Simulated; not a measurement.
Program: an electronic-structure code.

Input:

```yaml
crystal:
  periodic: [false, false, false]
  atoms:
    - { symbol: B, position_ang: [0.0, 0.0, 0.0] }
    - { symbol: F, position_ang: [0.0, 0.0, 1.67] }
    - { symbol: F, position_ang: [1.1431, 0.0, -0.66] }
    - { symbol: F, position_ang: [-1.1431, 0.0, -0.66] }
    - { symbol: S, position_ang: [0.0915, -2.0763, 0.6906] }
    - { symbol: H, position_ang: [-0.666, -2.8867, -0.1635] }
    - { symbol: H, position_ang: [0.047, -1.0665, 1.6601] }
basis:
  gaussian: { orbitals: def2-SVP }
hamiltonian:
  xc: hf
neb:
  order_check: false
  images: 9
  f_tol: 0.03
  max_iterations: 60
  final_atoms:
    - { symbol: B, position_ang: [0.0, 0.0, 0.0] }
    - { symbol: F, position_ang: [0.0, 0.0, 1.67] }
    - { symbol: F, position_ang: [1.1431, 0.0, -0.66] }
    - { symbol: F, position_ang: [-1.1431, 0.0, -0.66] }
    - { symbol: S, position_ang: [0.0915, -2.0763, 0.6906] }
    - { symbol: H, position_ang: [-0.666, -2.8867, -0.1635] }
    - { symbol: H, position_ang: [0.047, -1.0665, 1.6601] }
  initial_path:
    images:
      - { positions_ang: [[0.0, 0.0, 0.0], [0.0, 0.0, 1.67], [1.1431, 0.0, -0.66], [-1.1431, 0.0, -0.66], [0.0915, -2.0763, 0.6906], [-0.666, -2.8867, -0.1635], [0.047, -1.0665, 1.6601]] }
      - { positions_ang: [[0.0, 0.0, 0.0], [0.0, 0.0, 1.67], [1.1431, 0.0, -0.66], [-1.1431, 0.0, -0.66], [0.0915, -2.0763, 0.6906], [-0.666, -2.8867, -0.1635], [0.047, -1.0665, 1.6601]] }
      - { positions_ang: [[0.0, 0.0, 0.0], [0.0, 0.0, 1.67], [1.1431, 0.0, -0.66], [-1.1431, 0.0, -0.66], [0.0915, -2.0763, 0.6906], [-0.666, -2.8867, -0.1635], [0.047, -1.0665, 1.6601]] }
      - { positions_ang: [[0.0, 0.0, 0.0], [0.0, 0.0, 1.67], [1.1431, 0.0, -0.66], [-1.1431, 0.0, -0.66], [0.0915, -2.0763, 0.6906], [-0.666, -2.8867, -0.1635], [0.047, -1.0665, 1.6601]] }
      - { positions_ang: [[0.0, 0.0, 0.0], [0.0, 0.0, 1.67], [1.1431, 0.0, -0.66], [-1.1431, 0.0, -0.66], [0.0915, -2.0763, 0.6906], [-0.666, -2.8867, -0.1635], [0.047, -1.0665, 1.6601]] }
      - { positions_ang: [[0.0, 0.0, 0.0], [0.0, 0.0, 1.67], [1.1431, 0.0, -0.66], [-1.1431, 0.0, -0.66], [0.0915, -2.0763, 0.6906], [-0.666, -2.8867, -0.1635], [0.047, -1.0665, 1.6601]] }
      - { positions_ang: [[0.0, 0.0, 0.0], [0.0, 0.0, 1.67], [1.1431, 0.0, -0.66], [-1.1431, 0.0, -0.66], [0.0915, -2.0763, 0.6906], [-0.666, -2.8867, -0.1635], [0.047, -1.0665, 1.6601]] }
      - { positions_ang: [[0.0, 0.0, 0.0], [0.0, 0.0, 1.67], [1.1431, 0.0, -0.66], [-1.1431, 0.0, -0.66], [0.0915, -2.0763, 0.6906], [-0.666, -2.8867, -0.1635], [0.047, -1.0665, 1.6601]] }
      - { positions_ang: [[0.0, 0.0, 0.0], [0.0, 0.0, 1.67], [1.1431, 0.0, -0.66], [-1.1431, 0.0, -0.66], [0.0915, -2.0763, 0.6906], [-0.666, -2.8867, -0.1635], [0.047, -1.0665, 1.6601]] }
      - { positions_ang: [[0.0, 0.0, 0.0], [0.0, 0.0, 1.67], [1.1431, 0.0, -0.66], [-1.1431, 0.0, -0.66], [0.0915, -2.0763, 0.6906], [-0.666, -2.8867, -0.1635], [0.047, -1.0665, 1.6601]] }
      - { positions_ang: [[0.0, 0.0, 0.0], [0.0, 0.0, 1.67], [1.1431, 0.0, -0.66], [-1.1431, 0.0, -0.66], [0.0915, -2.0763, 0.6906], [-0.666, -2.8867, -0.1635], [0.047, -1.0665, 1.6601]] }
```

Launched with:

```bash
$ dft run input.yaml --threads 1 --pin off --max-ram 2048MiB --backend cpu --events-out ev --progress --plain --runs-dir out
```

Problem. What happens?

Solution. The program refused the input.

```
Error: invalid value for `neb.final_atoms`: is identical to crystal.atoms — the two endpoints must differ for a path to exist
```
